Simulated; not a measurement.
Geometry (Å), basis def2-TZVP:
```xyz
4

N     -0.99925    -0.58405     0.01476
N      0.98021    -0.61545     0.01559
O     -1.20183     0.54398    -0.01378
O      1.21849     0.50558    -0.01277
```

Output of a run of the program:

```
Functional definition: SVWN5
integrals: 0.03 GiB planned
612 factors; their error is unknown
mean field: 0.28 GiB planned
mean field evaluation 1: about -7018.2284 eV, gradient 3.5e1 eV
mean field evaluation 2: about -7016.6651 eV, gradient 4.8e1 eV
mean field evaluation 4: about -7020.2023 eV, gradient 2.1e0 eV
mean field evaluation 8: about -7020.1981 eV, gradient 5.4e-2 eV
mean field evaluation 16: about -7020.1981 eV, gradient 1.8e-4 eV
mean field -7020.19814679 eV, -257.9875234335 hartree, gradient 1.1e-5 eV, S^2 0.000000; 0 other end points of the search recorded, 0 dependent functions left out
the calculation of the forces begins
reference -7020.19816677 eV, -257.9875241676 hartree; 15, 15 occupied and 109, 109 virtual orbitals, 612 factors
relax step   1: F+E_penalty+E_count = -7020.19814679 eV  Δ(F+E_penalty+E_count) = +0.000e0 eV  max|allowed force component| = 2.264e-1 eV/Å  Δτ_max = 0.0000 Å  (36 SCF iters, accepted)
these checks for a lower state are left out or cut short: starts, cluster_reference, orbital_swaps, neighbouring_geometries, increment
integrals: 0.03 GiB planned
612 factors; their error is unknown
mean field: 0.28 GiB planned
mean field -7020.20734738 eV, -257.9878615487 hartree, gradient 6.0e-6 eV, S^2 0.000000; 0 other end points of the search recorded, 0 dependent functions left out
the calculation of the forces begins
reference -7020.20736727 eV, -257.9878622798 hartree; 15, 15 occupied and 109, 109 virtual orbitals, 612 factors
relax step   2: F+E_penalty+E_count = -7020.20734738 eV  Δ(F+E_penalty+E_count) = -9.201e-3 eV  max|allowed force component| = 9.964e-2 eV/Å  Δτ_max = 0.0391 Å  (33 SCF iters, accepted)
these checks for a lower state are left out or cut short: starts, cluster_reference, orbital_swaps, neighbouring_geometries, increment
integrals: 0.03 GiB planned
612 factors; their error is unknown
mean field: 0.28 GiB planned
mean field evaluation 32: about -7020.2198 eV, gradient 5.0e-1 eV
mean field -7020.20751055 eV, -257.9878675451 hartree, gradient 7.6e-6 eV, S^2 0.000000; 0 other end points of the search recorded, 0 dependent functions left out
the calculation of the forces begins
reference -7020.20753044 eV, -257.9878682759 hartree; 15, 15 occupied and 109, 109 virtual orbitals, 612 factors
relax step   3: F+E_penalty+E_count = -7020.20751055 eV  Δ(F+E_penalty+E_count) = -1.632e-4 eV  max|allowed force component| = 2.452e-2 eV/Å  Δτ_max = 0.0012 Å  (35 SCF iters, accepted)
these checks for a lower state are left out or cut short: starts, cluster_reference, orbital_swaps, neighbouring_geometries, increment
integrals: 0.03 GiB planned
612 factors; their error is unknown
mean field: 0.28 GiB planned
mean field -7020.20756786 eV, -257.9878696513 hartree, gradient 7.6e-6 eV, S^2 0.000000; 0 other end points of the search recorded, 0 dependent functions left out
the calculation of the forces begins
reference -7020.20758774 eV, -257.9878703819 hartree; 15, 15 occupied and 109, 109 virtual orbitals, 612 factors
relax step   4: F+E_penalty+E_count = -7020.20756786 eV  Δ(F+E_penalty+E_count) = -5.731e-5 eV  max|allowed force component| = 1.267e-3 eV/Å  Δτ_max = 0.0024 Å  (34 SCF iters, accepted)
integrals: 0.03 GiB planned
612 factors; their error is unknown
mean field: 0.28 GiB planned
mean field evaluation 64: about -7020.2076 eV, gradient 6.4e-3 eV
mean field -7020.20756786 eV, -257.9878696513 hartree, gradient 6.0e-6 eV, S^2 0.000000; 1 other end points of the search recorded, 0 dependent functions left out
the calculation of the forces begins
reference -7020.20758774 eV, -257.9878703819 hartree; 15, 15 occupied and 109, 109 virtual orbitals, 612 factors
Total energy: -7020.20758774 eV, -257.9878703819 hartree
Atom 0 at    -1.000644    -0.588376     0.014870 Å, force     0.000608     0.001245    -0.000031 eV/Å
Atom 1 at     0.981461    -0.619825     0.015700 Å, force    -0.000568     0.001264    -0.000032 eV/Å
Atom 2 at    -1.161673     0.547697    -0.013878 Å, force     0.000799    -0.001267     0.000032 eV/Å
Atom 3 at     1.178475     0.510567    -0.012898 Å, force    -0.000839    -0.001241     0.000031 eV/Å
Dipole moment:     0.000646     0.040664    -0.001029 e Å
```

Task: Write an input that produces this run.

Result: Several could match; the one computed here: 
Input:
```yaml
crystal:
  periodic: [false, false, false]
  atoms:
    - {symbol: N, position_ang: [-0.99925183, -0.58404635, 0.01476071]}
    - {symbol: N, position_ang: [0.98020722, -0.61545350, 0.01558941]}
    - {symbol: O, position_ang: [-1.20182693, 0.54398221, -0.01378481]}
    - {symbol: O, position_ang: [1.21849096, 0.50558016, -0.01277155]}
basis:
  gaussian:
    orbitals: def2-TZVP
hamiltonian:
  xc: {name: SVWN5}
relax: {f_tol: 0.003, max_steps: 100}
```
